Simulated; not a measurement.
Input:

Input:
```yaml
crystal:
  periodic: [false, false, false]
  atoms:
    - {symbol: As, position_ang: [-0.00000000, -0.00000000, -0.04516217]}
    - {symbol: H, position_ang: [0.00000000, 0.00000000, 1.49035146]}
basis:
  gaussian:
    orbitals: aug-cc-pVDZ
magnetization: {spin_polarized: true, initial_magnetization: 2}
correlation: {method: ccsd_t, electrons: outside_noble_gas}
output: {forces: true}
```

**Question.** Which total energy does the run end on?

**Answer.** -2234.83750 Eh (CCSD(T)/aug-cc-pVDZ). The basis has 45 functions.
